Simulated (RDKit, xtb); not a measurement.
System: C6H8Si (charge 0, singlet). SMILES: c1cccc(c1)[SiH3]

Atoms: Si1, C2, C3, C4, C5, C6, C7, H8, H9, H10, H11, H12, H13, H14, H15. Bonds: Si1-C2, Si1-H8, Si1-H9, Si1-H10, C2-C3, C2-C7, C3-C4, C3-H11, C4-C5, C4-H12, C5-C6, C5-H13, C6-C7, C6-H14, C7-H15.

Optimised bond lengths (Å) and angles (degrees) at several levels: UFF with RDKit; GFN1-xTB with xtb; GFN2-xTB with xtb.

| coordinate | UFF | GFN1-xTB | GFN2-xTB |
|---|---|---|---|
| Si1-C2 | 1.847 | 1.880 | 1.887 |
| Si1-H8 | 1.471 | 1.452 | 1.464 |
| Si1-H10 | 1.470 | 1.453 | 1.466 |
| C2-C3 | 1.402 | 1.409 | 1.392 |
| C3-C4 | 1.399 | 1.386 | 1.383 |
| C3-H11 | 1.083 | 1.087 | 1.081 |
| C4-C5 | 1.398 | 1.389 | 1.385 |
| C4-H12 | 1.082 | 1.085 | 1.081 |
| C2-Si1-H8 | 109.6 | 109.6 | 109.1 |
| C2-Si1-H10 | 109.3 | 110.7 | 109.4 |
| H8-Si1-H9 | 109.3 | 109.9 | 110.1 |
| H8-Si1-H10 | 109.5 | 108.5 | 109.6 |
| Si1-C2-C3 | 120.1 | 121.6 | 121.1 |
